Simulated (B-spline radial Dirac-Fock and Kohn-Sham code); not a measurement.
**Md³⁺: non-radiative channels of the L1 vacancy**

System: the Md³⁺ ion, [Rn] 5f10 6d2 (not the ground configuration).

Model: a relativistic independent-particle model: LDA orbitals of the hole state, radiative multipoles to third order, Auger rates from the Coulomb interaction with a continuum orbital, Dirac-Fock energies. Program: a radial B-spline solver. Kinetic energies are configuration averages from the vacuum level; the two-hole energies are estimated from single-hole states.

```csv
transition,kinetic energy (eV),width (meV),share (%)
L1-L2N6,237.2,194,1.4
L1-L2N7,257.4,260,1.9
L1-L2O1,399.7,98.2,0.7
L1-L2O2,486.7,68.4,0.5
L1-L3M3,1291.8,406,3.0
L1-L3M4,1937.9,3340,24.4
L1-L3M5,2225.3,3890,28.5
L1-L3N1,4893.6,252,1.8
L1-L3N2,5094.2,101,0.7
L1-L3N3,5502.6,111,0.8
L1-L3N4,5818.4,573,4.2
L1-L3N5,5892.7,657,4.8
L1-L3N6,6318.6,322,2.4
L1-L3N7,6338.9,376,2.7
L1-L3O4,6805.0,122,0.9
L1-L3O5,6821.7,138,1.0
L1-M1M1,13336.8,94.4,0.7
L1-M1M2,13789.8,201,1.5
L1-M1M3,15246.4,260,1.9
L1-M1M4,15896.8,183,1.3
L1-M1M5,16172.5,206,1.5
L1-M2M5,16602.0,95.8,0.7
L1-M4M5,18716.7,268,2.0
L1-M1N3,19416.9,70.7,0.5
```

Coster-Kronig rates are the weakest part of this model and often come out 1.5 to 2.5 times too large. The listed channels hold 90 % of the non-radiative rate. Summed by principal shells, of 13.7 eV in all: LLM 55.8 %, LLN 20.8 %, LMM 10.5 %, LLO 5.4 %, LMN 4.8 %, LMO 1.1 %.

Values without a named source are computed, but for edge energies of neutral atoms, which are taken from tables.
